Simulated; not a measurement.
All-electron atom: Am+ in [Rn] 5f7 7s1. Method: Dirac Kohn-Sham, PBE, spin-unpolarised, spherical densities, point nucleus; open shells fill j = l - 1/2 first; computed with a radial shooting solver on a logarithmic mesh with Libxc functionals.

Unscreened Slater integrals over Kohn-Sham orbitals (cm^-1). Large and small components are both included.

integral          value
F0(5f7/2,5f7/2)  146300
F2(5f7/2,5f7/2)   70251
F4(5f7/2,5f7/2)   45120
F6(5f7/2,5f7/2)   32867
F0(5f7/2,5f5/2)  149070
F2(5f7/2,5f5/2)   71773
F4(5f7/2,5f5/2)   46157
G2(5f7/2,5f5/2)   71680
G4(5f7/2,5f5/2)   46111
G6(5f7/2,5f5/2)   33613
F0(5f7/2,7s1/2)   66400
G3(5f7/2,7s1/2)  4982.3
F0(5f7/2,6p3/2)  120280
F2(5f7/2,6p3/2)   53345
G2(5f7/2,6p3/2)   37261
G4(5f7/2,6p3/2)   26900
F0(5f5/2,5f5/2)  151970
F2(5f5/2,5f5/2)   73437
F4(5f5/2,5f5/2)   47305
F0(5f5/2,7s1/2)   66673
G3(5f5/2,7s1/2)  4543.0
F0(5f5/2,6p3/2)  121740
F2(5f5/2,6p3/2)   53197
G2(5f5/2,6p3/2)   36035
G4(5f5/2,6p3/2)   26197
F0(7s1/2,7s1/2)   53009
F0(7s1/2,6p3/2)   64588
G1(7s1/2,6p3/2)  8026.6
F0(6p3/2,6p3/2)  108590
F2(6p3/2,6p3/2)   59121

The run behind this needed 0.37 s of wall time on one thread (processor not recorded).
